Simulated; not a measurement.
Hs8+, 100 electrons, occupied as [Rn] 5f14 (the NIST ground configuration). Method: Dirac Kohn-Sham, LDA (Slater exchange, Perdew-Wang correlation), spin-unpolarised, spherical densities, finite nucleus; Fermi nuclear charge, rms radius 5.97 fm (estimated from 0.836 A^(1/3) + 0.57 fm); computed with a radial shooting solver on a logarithmic mesh with Libxc functionals.

Normalised radial functions P(r) = r R(r) (large component), r in bohr:

```
   r/bohr * 6s1/2, o 6p3/2 (the largest magnitude, 1.22, reaches the edge; | marks zero, & curves that meet)
0.0004661                             o *
0.0006267                             o *
0.0008425                             o  *
 0.001124                             o  *
 0.001511                             o  *
 0.002031                             o   *
 0.002731                             o   *
 0.003672                             |o  *
 0.004897                             |o  *
 0.006584                             |o *
 0.008852                             | &
   0.0119                            *|  o
    0.016                          *  |   o
  0.02134                        *    |    o
  0.02869                       *     |    o
  0.03858                         *   |  o
  0.05186                             o*
  0.06917                         o   |      *
    0.093                      o      |      *
    0.125                          o  *
   0.1681                   *         |    o
    0.226                     *       |        o
   0.3015                             | o   *
   0.4053                   o         |               *
   0.5449                  o          |  *
   0.7326          *                  |   o
    0.985  *                          |                    o
    1.314           *                 |                      o
    1.766                      *      |             o
    2.375                            *|    o
    3.193                             *o
    4.293                             &
```

6s1/2: eigenvalue -207.91 eV, 5 radial nodes at r = 0.0111, 0.0481, 0.125, 0.272, 0.569 bohr, <r> = 1.01 bohr, 90 % of the charge inside 1.42 bohr. 6p3/2: eigenvalue -141.04 eV, 4 radial nodes at r = 0.0509, 0.142, 0.316, 0.684 bohr, <r> = 1.28 bohr, 90 % of the charge inside 1.80 bohr.

The run behind this took 3.6 s of wall time on one thread (processor not recorded).
